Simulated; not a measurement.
`[SiH3][SiH]1BO1` + `N=C(O)F` → `O/C(F)=N/[SiH3]` + `B1O[SiH2]1` at 600 K and 1 bar (cleavage of the Si–Si bond).

Calculated with an electronic-structure code (gas phase, PBE0-D4/def2-TZVP geometries, no zero-point term in ΔE). CCSD(T)/CBS is the MP2 limit (def2-TZVPP, def2-QZVPP) plus CCSD(T) − MP2 in def2-TZVPP, frozen cores. One conformer a species, not always the lowest.

```csv
species,CCSD(T)/CBS energy (Eh),H − E (kJ/mol),S (J/(mol·K))
`[SiH3][SiH]1BO1`,-681.13719,188.1,415.6
`N=C(O)F`,-268.91127,137.2,319.9
`O/C(F)=N/[SiH3]`,-559.20990,197.1,412.7
`B1O[SiH2]1`,-390.85529,121.9,317.7
```

H − E and S are ideal-gas, rigid-rotor, harmonic terms from PBE0-D4/def2-TZVP, for one conformer and one mirror image of each species. 1 Eh = 2625.50 kJ/mol, R = 8.31446 J/(mol·K).

Task: By hand: ΔE, ΔH, ΔS and ΔG.

Result: ΔE = (-559.20990) + (-390.85529) − (-681.13719) − (-268.91127) = -0.01673 Eh = -43.9 kJ/mol. Δ(H − E) = 197.1 + 121.9 − 188.1 − 137.2 = -6.3, so ΔH = -50.2 kJ/mol. ΔS = 412.7 + 317.7 − 415.6 − 319.9 = -5.1 J/(mol·K). ΔG = -50.2 − 600 × (-5.1)/1000 = -47.1 kJ/mol.

Task: By hand: the equilibrium constant, and the temperature at which ΔG would vanish if ΔH and ΔS stayed fixed.

Result: log₁₀ K = −ΔG/(RT ln 10) = 4.1. ΔG = 0 at ΔH/ΔS = 9843 K, far beyond where these terms or the molecules hold.

The number of gas molecules stays the same, so ΔS is small and ΔH decides. A doubt of 5 kJ/mol in ΔE shifts log₁₀ K by 0.4 here. Other conformers and mirror images would add mixing entropy, several J/(mol·K) or more a flexible species. Modes under 60 cm⁻¹, often nearly free rotors, make the harmonic entropy too high. These are equilibria of isolated gas molecules and say nothing of rates. Largest T1 diagnostic: 0.017 (customary marks: 0.02 for closed shells, 0.045 for open ones).

Wall times of runs on species here (6 to 9 atoms): PBE0-D4/def2-TZVPP single point (4 runs), 1.2 to 3.3 s each; MP2/def2-QZVPP single point (4 runs), 6.5 to 22 s each; PBE0-D4/def2-TZVP relaxation (4 runs), 12 s to 2.5 min each; CCSD(T)/def2-TZVPP single point (4 runs), 11 s to 2.1 min each; PBE0-D4/def2-TZVP vibrational analysis (4 runs), 34 s to 2.1 min each. They ran on 2 threads of various AMD EPYC and Arm Neoverse processors. The hosts were shared, and the program was a development build.
